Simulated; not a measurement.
C$_{2}$H$_{8}$AlBN$_{2}$ (`[BH2][Al]1[NH]C[N]1C`), relaxed with RKS PBE-D4/def2-SVP from a rough embedded geometry. The force threshold is 0.03 eV/Å; the program also tests the step.

Charge 0, multiplicity 1.

Start:

```xyz
14

B     2.259    1.644   -0.977
Al    0.601    0.933   -0.064
N    -0.178    0.802    1.639
C    -1.384    0.104    0.996
N    -0.982   -0.028   -0.403
C    -0.672   -1.435   -0.791
H     2.434    1.435   -2.172
H     3.113    2.191   -0.414
H     0.348    0.109    2.179
H    -2.282    0.639    1.147
H    -1.483   -0.942    1.542
H    -0.257   -1.455   -1.804
H    -1.561   -2.053   -0.816
H     0.044   -1.945   -0.062
```

Q: By how much does the energy fall, and how many steps does the optimiser take? (Estimate.)

A: Computed: 32.08 kcal/mol, in 12 steps, 1 of them rejected.

Q: Which bonds change most? (An estimate is asked.)

A: The calculation gave: B1–Al2 from 2.022 to 2.103 Å; N3–C4 from 1.534 to 1.459 Å; C4–H10 from 1.056 to 1.125 Å; N5–C6 from 1.492 to 1.431 Å.

Q: Give the relaxed structure. (Estimate.)

A: The calculation gave: 
```xyz
14

B     2.395    1.775   -0.984
Al    0.810    0.852    0.047
N    -0.163    0.932    1.579
C    -0.953   -0.222    1.164
N    -0.375   -0.527   -0.141
C    -0.953   -1.552   -0.956
H     2.784    1.365   -2.064
H     2.983    2.745   -0.537
H    -0.259    1.270    2.533
H    -2.052    0.004    1.080
H    -0.866   -1.093    1.871
H    -0.409   -1.630   -1.918
H    -2.028   -1.361   -1.201
H    -0.913   -2.561   -0.475
```
